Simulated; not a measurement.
**Nudged elastic band run: BCl2H3S**

input.yaml

```yaml
crystal:
  periodic: [false, false, false]
  atoms:
    - { symbol: B, position_ang: [0.066881, 0.74511, -0.329657] }
    - { symbol: H, position_ang: [-0.015926, 0.928244, 0.827636] }
    - { symbol: Cl, position_ang: [1.629084, 0.811763, -1.108458] }
    - { symbol: Cl, position_ang: [-1.387346, 0.4668, -1.264561] }
    - { symbol: S, position_ang: [0.228749, -2.823023, 0.94285] }
    - { symbol: H, position_ang: [-0.985181, -3.207936, 0.5726] }
    - { symbol: H, position_ang: [-0.072259, -2.758157, 2.23289] }
basis:
  gaussian: { orbitals: "6-31G*" }
hamiltonian:
  xc: hf
neb:
  order_check: false
  images: 7
  f_tol: 0.03
  max_iterations: 48
  final_atoms:
    - { symbol: B, position_ang: [0.14222811, -0.75332376, -0.96144538] }
    - { symbol: H, position_ang: [-0.29039014, 0.32399873, 3.08565092] }
    - { symbol: Cl, position_ang: [1.60298977, 0.19934815, -1.15468053] }
    - { symbol: Cl, position_ang: [-1.42386249, 0.03647416, -1.06173255] }
    - { symbol: S, position_ang: [0.31900371, -2.51954491, -0.65777735] }
    - { symbol: H, position_ang: [-0.96731419, -2.82954733, -0.57679167] }
    - { symbol: H, position_ang: [0.08134723, -0.29460404, 3.20007655] }
  initial_path:
    images:
      - { positions_ang: [[0.066881, 0.74511, -0.329657], [-0.015926, 0.928244, 0.827636], [1.629084, 0.811763, -1.108458], [-1.387346, 0.4668, -1.264561], [0.228749, -2.823023, 0.94285], [-0.985181, -3.207936, 0.5726], [-0.072259, -2.758157, 2.23289]] }
      - { positions_ang: [[0.05142277, 0.55942892, -0.2449702], [-0.01230205, 0.69274497, 1.00797501], [1.62674504, 0.60994263, -1.05988207], [-1.44096142, 0.35504522, -1.18030743], [0.19252971, -2.63762933, 0.87669445], [-0.90734405, -3.12576378, 0.38258125], [-0.04608801, -2.29096764, 2.09120898]] }
      - { positions_ang: [[0.03596453, 0.37374783, -0.16028339], [-0.00867809, 0.45724594, 1.18831402], [1.62440609, 0.40812226, -1.01130614], [-1.49457683, 0.24329045, -1.09605385], [0.15631043, -2.45223565, 0.8105389], [-0.82950709, -3.04359156, 0.1925625], [-0.01991703, -1.82377828, 1.94952797]] }
      - { positions_ang: [[0.0205063, 0.18806675, -0.07559659], [-0.00505414, 0.22174691, 1.36865302], [1.62206713, 0.2063019, -0.96273021], [-1.54819225, 0.13153567, -1.01180028], [0.12009114, -2.26684198, 0.74438335], [-0.75167014, -2.96141934, 0.00254375], [0.00625396, -1.35658892, 1.80784695]] }
      - { positions_ang: [[0.00504806, 0.00238567, 0.00909022], [-0.00143019, -0.01375212, 1.54899203], [1.61972817, 0.00448153, -0.91415428], [-1.60180766, 0.0197809, -0.9275467], [0.08387186, -2.0814483, 0.67822779], [-0.67383319, -2.87924712, -0.187475], [0.03242494, -0.88939956, 1.66616594]] }
      - { positions_ang: [[0.03934308, -0.18654169, -0.23354368], [-0.07367017, 0.07068559, 1.93315676], [1.61554357, 0.05319818, -0.97428584], [-1.55732137, 0.02395421, -0.96109317], [0.14265482, -2.19097245, 0.34422651], [-0.74720344, -2.86682217, -0.28480417], [0.04465551, -0.74070068, 2.04964359]] }
      - { positions_ang: [[0.07363809, -0.37546905, -0.47617758], [-0.14591016, 0.15512331, 2.31732148], [1.61135897, 0.10191484, -1.03441741], [-1.51283508, 0.02812753, -0.99463963], [0.20143778, -2.3004966, 0.01022522], [-0.82057369, -2.85439722, -0.38213333], [0.05688609, -0.5920018, 2.43312125]] }
      - { positions_ang: [[0.1079331, -0.5643964, -0.71881148], [-0.21815015, 0.23956102, 2.7014862], [1.60717437, 0.15063149, -1.09454897], [-1.46834878, 0.03230084, -1.02818609], [0.26022075, -2.41002076, -0.32377606], [-0.89394394, -2.84197228, -0.4794625], [0.06911666, -0.44330292, 2.8165989]] }
      - { positions_ang: [[0.14222811, -0.75332376, -0.96144538], [-0.29039014, 0.32399873, 3.08565092], [1.60298977, 0.19934815, -1.15468053], [-1.42386249, 0.03647416, -1.06173255], [0.31900371, -2.51954491, -0.65777735], [-0.96731419, -2.82954733, -0.57679167], [0.08134723, -0.29460404, 3.20007655]] }
```

Command:

```bash
$ dft run input.yaml --threads 1 --pin off --max-ram 2048MiB --backend cpu --events-out ev --progress --plain --runs-dir out
```

Output, in part (warnings, iteration lines, the closing report on the highest movable image, with atoms numbered from 0):

```
NEB end point (image 0): max|allowed force component| = 1.538e-2 eV/Å (the criterion of neb.relax_end_points is 1.000e-2)
NEB end point (image 8): max|allowed force component| = 2.281e-2 eV/Å (the criterion of neb.relax_end_points is 1.000e-2)
NEB iter   1: max|band force component| = 5.129e0 eV/Å  barrier→ = 5.2787 eV  barrier← = 5.4353 eV  Δτ_max = 0.2000 Å  (316 SCF iters)
NEB iter   2: max|band force component| = 3.312e0 eV/Å  barrier→ = 3.3587 eV  barrier← = 3.5153 eV  Δτ_max = 0.2000 Å  (223 SCF iters)
NEB iter   3: max|band force component| = 2.579e0 eV/Å  barrier→ = 2.5216 eV  barrier← = 2.6782 eV  Δτ_max = 0.1026 Å  (218 SCF iters)
NEB iter   4: max|band force component| = 2.216e0 eV/Å  barrier→ = 2.4350 eV  barrier← = 2.5916 eV  Δτ_max = 0.0500 Å  (224 SCF iters)
NEB iter   5: max|band force component| = 7.242e-1 eV/Å  barrier→ = 2.3544 eV  barrier← = 2.5110 eV  Δτ_max = 0.1021 Å  (223 SCF iters)
NEB iter   6: max|band force component| = 7.284e-1 eV/Å  barrier→ = 2.1819 eV  barrier← = 2.3385 eV  Δτ_max = 0.0503 Å  (218 SCF iters)
NEB iter   7: max|band force component| = 1.854e0 eV/Å  barrier→ = 2.1167 eV  barrier← = 2.2733 eV  Δτ_max = 0.0251 Å  (223 SCF iters)
NEB iter   8: max|band force component| = 6.565e-1 eV/Å  barrier→ = 2.0836 eV  barrier← = 2.2402 eV  Δτ_max = 0.0503 Å  (219 SCF iters)
NEB iter   9: max|band force component| = 1.639e0 eV/Å  barrier→ = 2.0105 eV  barrier← = 2.1670 eV  CI = image 4  Δτ_max = 0.0499 Å  (218 SCF iters)
NEB iter  10: max|band force component| = 1.480e0 eV/Å  barrier→ = 2.1693 eV  barrier← = 2.3259 eV  CI = image 4  Δτ_max = 0.0251 Å  (218 SCF iters)
NEB iter  11: max|band force component| = 1.388e0 eV/Å  barrier→ = 2.2332 eV  barrier← = 2.3898 eV  CI = image 4  Δτ_max = 0.0501 Å  (207 SCF iters)
NEB iter  12: max|band force component| = 1.163e0 eV/Å  barrier→ = 2.3046 eV  barrier← = 2.4612 eV  CI = image 4  Δτ_max = 0.1010 Å  (223 SCF iters)
NEB iter  13: max|band force component| = 2.119e0 eV/Å  barrier→ = 2.3276 eV  barrier← = 2.4842 eV  CI = image 4  Δτ_max = 0.0501 Å  (219 SCF iters)
NEB iter  14: max|band force component| = 7.205e-1 eV/Å  barrier→ = 2.3188 eV  barrier← = 2.4754 eV  CI = image 4  Δτ_max = 0.0998 Å  (223 SCF iters)
NEB iter  15: max|band force component| = 1.612e0 eV/Å  barrier→ = 2.3042 eV  barrier← = 2.4608 eV  CI = image 4  Δτ_max = 0.0505 Å  (215 SCF iters)
NEB iter  16: max|band force component| = 8.348e-1 eV/Å  barrier→ = 2.2972 eV  barrier← = 2.4537 eV  CI = image 4  Δτ_max = 0.0475 Å  (202 SCF iters)
NEB iter  17: max|band force component| = 1.547e-1 eV/Å  barrier→ = 2.2940 eV  barrier← = 2.4506 eV  CI = image 4  Δτ_max = 0.0985 Å  (198 SCF iters)
NEB iter  18: max|band force component| = 2.268e0 eV/Å  barrier→ = 2.2928 eV  barrier← = 2.4494 eV  CI = image 4  Δτ_max = 0.0509 Å  (191 SCF iters)
NEB iter  19: max|band force component| = 2.141e-1 eV/Å  barrier→ = 2.2926 eV  barrier← = 2.4492 eV  CI = image 4  Δτ_max = 0.0508 Å  (183 SCF iters)
NEB iter  20: max|band force component| = 2.070e-1 eV/Å  barrier→ = 2.2926 eV  barrier← = 2.4491 eV  CI = image 4  Δτ_max = 0.1010 Å  (186 SCF iters)
NEB iter  21: max|band force component| = 8.616e-1 eV/Å  barrier→ = 2.2925 eV  barrier← = 2.4491 eV  CI = image 4  Δτ_max = 0.0501 Å  (197 SCF iters)
NEB iter  22: max|band force component| = 1.518e-1 eV/Å  barrier→ = 2.2925 eV  barrier← = 2.4491 eV  CI = image 4  Δτ_max = 0.0990 Å  (197 SCF iters)
NEB iter  23: max|band force component| = 1.120e0 eV/Å  barrier→ = 2.2925 eV  barrier← = 2.4491 eV  CI = image 4  Δτ_max = 0.0497 Å  (190 SCF iters)
NEB iter  24: max|band force component| = 2.478e-1 eV/Å  barrier→ = 2.2925 eV  barrier← = 2.4491 eV  CI = image 4  Δτ_max = 0.0835 Å  (181 SCF iters)
NEB iter  25: max|band force component| = 3.764e-1 eV/Å  barrier→ = 2.2925 eV  barrier← = 2.4491 eV  CI = image 4  Δτ_max = 0.0325 Å  (182 SCF iters)
NEB iter  26: max|band force component| = 1.127e-1 eV/Å  barrier→ = 2.2925 eV  barrier← = 2.4491 eV  CI = image 4  Δτ_max = 0.0418 Å  (177 SCF iters)
NEB iter  27: max|band force component| = 1.870e-1 eV/Å  barrier→ = 2.2925 eV  barrier← = 2.4491 eV  CI = image 4  Δτ_max = 0.0210 Å  (180 SCF iters)
NEB iter  28: max|band force component| = 6.585e-1 eV/Å  barrier→ = 2.2925 eV  barrier← = 2.4491 eV  CI = image 4  Δτ_max = 0.0105 Å  (192 SCF iters)
NEB iter  29: max|band force component| = 1.053e-1 eV/Å  barrier→ = 2.2925 eV  barrier← = 2.4491 eV  CI = image 4  Δτ_max = 0.0172 Å  (183 SCF iters)
NEB iter  30: max|band force component| = 3.787e-2 eV/Å  barrier→ = 2.2925 eV  barrier← = 2.4491 eV  CI = image 4  Δτ_max = 0.0209 Å  (164 SCF iters)
NEB iter  31: max|band force component| = 5.745e-1 eV/Å  barrier→ = 2.2925 eV  barrier← = 2.4491 eV  CI = image 4  Δτ_max = 0.0105 Å  (165 SCF iters)
NEB iter  32: max|band force component| = 8.833e-2 eV/Å  barrier→ = 2.2925 eV  barrier← = 2.4491 eV  CI = image 4  Δτ_max = 0.0209 Å  (159 SCF iters)
NEB iter  33: max|band force component| = 1.540e-1 eV/Å  barrier→ = 2.2925 eV  barrier← = 2.4491 eV  CI = image 4  Δτ_max = 0.0105 Å  (168 SCF iters)
NEB iter  34: max|band force component| = 4.498e-1 eV/Å  barrier→ = 2.2925 eV  barrier← = 2.4491 eV  CI = image 4  Δτ_max = 0.0052 Å  (157 SCF iters)
NEB iter  35: max|band force component| = 1.603e-1 eV/Å  barrier→ = 2.2925 eV  barrier← = 2.4491 eV  CI = image 4  Δτ_max = 0.0105 Å  (152 SCF iters)
NEB iter  36: max|band force component| = 4.450e-2 eV/Å  barrier→ = 2.2925 eV  barrier← = 2.4491 eV  CI = image 4  Δτ_max = 0.0168 Å  (154 SCF iters)
NEB iter  37: max|band force component| = 7.170e-1 eV/Å  barrier→ = 2.2925 eV  barrier← = 2.4491 eV  CI = image 4  Δτ_max = 0.0079 Å  (152 SCF iters)
NEB iter  38: max|band force component| = 3.304e-1 eV/Å  barrier→ = 2.2925 eV  barrier← = 2.4491 eV  CI = image 4  Δτ_max = 0.0078 Å  (145 SCF iters)
NEB iter  39: max|band force component| = 4.990e-2 eV/Å  barrier→ = 2.2925 eV  barrier← = 2.4491 eV  CI = image 4  Δτ_max = 0.0040 Å  (145 SCF iters)
NEB iter  40: max|band force component| = 3.794e-2 eV/Å  barrier→ = 2.2925 eV  barrier← = 2.4491 eV  CI = image 4  Δτ_max = 0.0168 Å  (144 SCF iters)
NEB iter  41: max|band force component| = 3.464e-1 eV/Å  barrier→ = 2.2925 eV  barrier← = 2.4491 eV  CI = image 4  Δτ_max = 0.0084 Å  (154 SCF iters)
NEB iter  42: max|band force component| = 1.266e-1 eV/Å  barrier→ = 2.2925 eV  barrier← = 2.4491 eV  CI = image 4  Δτ_max = 0.0167 Å  (144 SCF iters)
NEB iter  43: max|band force component| = 2.835e-1 eV/Å  barrier→ = 2.2925 eV  barrier← = 2.4491 eV  CI = image 4  Δτ_max = 0.0084 Å  (151 SCF iters)
NEB iter  44: max|band force component| = 1.485e-1 eV/Å  barrier→ = 2.2925 eV  barrier← = 2.4491 eV  CI = image 4  Δτ_max = 0.0042 Å  (146 SCF iters)
NEB iter  45: max|band force component| = 5.431e-2 eV/Å  barrier→ = 2.2925 eV  barrier← = 2.4491 eV  CI = image 4  Δτ_max = 0.0084 Å  (142 SCF iters)
NEB iter  46: max|band force component| = 3.255e-1 eV/Å  barrier→ = 2.2925 eV  barrier← = 2.4491 eV  CI = image 4  Δτ_max = 0.0039 Å  (150 SCF iters)
NEB iter  47: max|band force component| = 1.418e-1 eV/Å  barrier→ = 2.2925 eV  barrier← = 2.4491 eV  CI = image 4  Δτ_max = 0.0084 Å  (139 SCF iters)
NEB iter  48: max|band force component| = 2.804e-2 eV/Å  barrier→ = 2.2925 eV  barrier← = 2.4491 eV  CI = image 4  Δτ_max = 0.0000 Å  (381 SCF iters)
Total energy: -36541.93257865 eV, -1342.8912532537 hartree
Atom 0 at     0.051348    -0.332799     0.019734 Å, force    -0.000003     0.000011     0.000005 eV/Å
Atom 1 at    -0.103361     0.057872     1.233719 Å, force    -0.000000     0.000000    -0.000000 eV/Å
Atom 2 at     1.604336     0.366646    -0.548572 Å, force    -0.000000    -0.000002    -0.000002 eV/Å
Atom 3 at    -1.481712     0.027288    -0.843486 Å, force    -0.000000    -0.000001    -0.000000 eV/Å
Atom 4 at     0.312668    -2.318736     0.368756 Å, force     0.000004     0.000001     0.000008 eV/Å
Atom 5 at    -0.968495    -2.662972     0.378711 Å, force    -0.000004    -0.000001    -0.000004 eV/Å
Atom 6 at     0.049217    -0.974497     1.264439 Å, force     0.000003    -0.000009    -0.000006 eV/Å
Dipole moment:    -0.224574    -0.345189     0.501861 e Å
```

It converged. Neighbouring images differ by up to 1.7 eV, so the band resolves the path poorly. The order of the stationary point at the top wasn't checked. The orbitals stay closed-shell, which can raise the energy where a bond breaks towards radicals; this wasn't checked here.

Final band (atoms are numbered from 1 in the order of the input):

```
image  path coordinate (Å)  energy (eV)  B1–H2 (Å)  S5–H7 (Å)  B1–S5 (Å)
    0                 0.00         0.00       1.17       1.33       3.79
    1                 0.75         0.02       1.18       1.33       3.50
    2                 1.50         0.13       1.18       1.33       3.23
    3                 2.25         0.70       1.18       1.33       2.66
    4                 3.00         2.29       1.28       1.64       2.03
    5                 3.86         0.57       2.11       2.37       1.83
    6                 4.72        -0.06       2.85       3.02       1.80
    7                 5.58        -0.15       3.53       3.71       1.80
    8                 6.44        -0.16       4.21       4.46       1.80
```

Time of the run: 13 min on 1 thread of Intel(R) Xeon(R) Platinum 8259CL CPU @ 2.50GHz (Skylake/Cascade Lake) (shared host), peak memory 0.18 GiB.
